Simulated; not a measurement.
The numbers below are computed, except where a source is named.
Ag3+, configuration [Kr] 4d8. Code: a radial shooting solver on a logarithmic mesh with Libxc functionals. Model: Dirac Kohn-Sham, PBEsol, spin-unpolarised, spherical densities, finite nucleus; open shells are shared between the two j in proportion to 2j + 1; Fermi nuclear charge, rms radius 4.5454 fm.

Unscreened Slater integrals over Kohn-Sham orbitals (eV). Large and small components are both included. Empty in this configuration: 5s1/2.

\begin{tabular}{lr}
integral & value \\ \hline
F0(4d5/2,4d5/2) & 19.645 \\
F2(4d5/2,4d5/2) & 9.8581 \\
F4(4d5/2,4d5/2) & 6.4697 \\
F0(4d5/2,4d3/2) & 19.750 \\
F2(4d5/2,4d3/2) & 9.9089 \\
G2(4d5/2,4d3/2) & 9.9035 \\
G4(4d5/2,4d3/2) & 6.5004 \\
F0(4d5/2,4p3/2) & 21.713 \\
F2(4d5/2,4p3/2) & 10.813 \\
G1(4d5/2,4p3/2) & 13.663 \\
G3(4d5/2,4p3/2) & 8.3741 \\
F0(4d5/2,4p1/2) & 21.957 \\
G3(4d5/2,4p1/2) & 8.3089 \\
F0(4d5/2,5s1/2) & 12.645 \\
G2(4d5/2,5s1/2) & 2.1211 \\
F0(4d3/2,4d3/2) & 19.856 \\
F2(4d3/2,4d3/2) & 9.9624 \\
F0(4d3/2,4p3/2) & 21.855 \\
F2(4d3/2,4p3/2) & 10.914 \\
G1(4d3/2,4p3/2) & 13.818 \\
G3(4d3/2,4p3/2) & 8.4733 \\
F0(4d3/2,4p1/2) & 22.105 \\
G1(4d3/2,4p1/2) & 13.754 \\
F0(4d3/2,5s1/2) & 12.668 \\
G2(4d3/2,5s1/2) & 2.0652 \\
F0(4p3/2,4p3/2) & 24.575 \\
F2(4p3/2,4p3/2) & 12.887 \\
F0(4p3/2,4p1/2) & 24.937 \\
G2(4p3/2,4p1/2) & 13.036 \\
F0(4p3/2,5s1/2) & 13.077 \\
G1(4p3/2,5s1/2) & 0.99141 \\
F0(4p1/2,4p1/2) & 25.319 \\
F0(4p1/2,5s1/2) & 13.124 \\
G1(4p1/2,5s1/2) & 0.94578 \\
F0(5s1/2,5s1/2) & 10.532 \\
\end{tabular}

Cost: the run behind this took 0.16 s (wall time) on one thread (processor not recorded).
